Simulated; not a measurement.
Values are calculated unless marked as measured or tabulated.
Charge is removed step by step from the 7s down level of neutral meitnerium, starting from [Rn] 5f14 6d7 7s(up 1, down 1). Code: a radial shooting solver on a logarithmic mesh with Libxc functionals. Model: scalar-relativistic Kohn-Sham, PBEsol, spin-polarised, spherical densities, finite nucleus; open shells are filled with parallel spins first (spin-orbit coupling, left out, can overturn this in heavy ions); Fermi nuclear charge, rms radius 6.02 fm (estimated from 0.836 A^(1/3) + 0.57 fm).

removed (e)  E - E(0) (eV)  eigenvalue (eV)  E minus straight line (eV)
0                    0.000           -7.452                       0.000
0.25                 2.073           -9.149                      -0.649
0.5                  4.574          -10.877                      -0.869
0.75                 7.510          -12.629                      -0.655
1                   10.887          -14.402                       0.000

Removing the whole electron costs 10.887 eV by Delta-SCF, against 7.452 eV from minus the eigenvalue at the starting occupation. Slater's transition state (half an electron removed) gives 10.877 eV. Integrating minus the eigenvalue over the occupation (Janak's theorem) gives 10.894 eV. In this scalar-relativistic scheme the density is built from large components alone, so the theorem holds only approximately. The mean slope of the eigenvalue, de/dn, is 6.95 eV per electron.

Cost: 5 timed runs behind this took 0.31 to 0.32 s of wall time each (median 0.32 s), on one thread (processor not recorded).
